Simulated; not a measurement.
Problem. The mean radii <r> (bohr) of the occupied orbitals of an atom or ion are listed with their occupations. Method: non-relativistic Kohn-Sham, LB94 model potential, spin-polarised, spherical densities, point nucleus; computed with a radial shooting solver on a logarithmic mesh with Libxc functionals.

| orbital | occ. | <r> |
|---|---|---|
| 1s | 2 | 0.01607 |
| 2s | 2 | 0.06718 |
| 2p | 6 | 0.05662 |
| 3s | 2 | 0.1668 |
| 3p | 6 | 0.1580 |
| 3d | 10 | 0.1367 |
| 4s | 2 | 0.3533 |
| 4p | 6 | 0.3519 |
| 4d | 10 | 0.3459 |
| 4f | 14 | 0.3278 |
| 5s | 2 | 0.6758 |
| 5p | 6 | 0.6909 |

Name the element and its charge. Open shells, if any, are filled with parallel spins first.

Solution. Z = 94, plutonium, charge +26: Pu26+ in [Xe] 4f14. The 1s radius gives Z: for a bare nucleus <r> = 1.5/Z, 0.01596 bohr for Z = 94, and screening makes it slightly larger (0.01607 here). The occupations add up to 68, and the charge is Z minus that.

Timing: the calculation behind this took 0.45 s of wall time on one thread (processor not recorded).
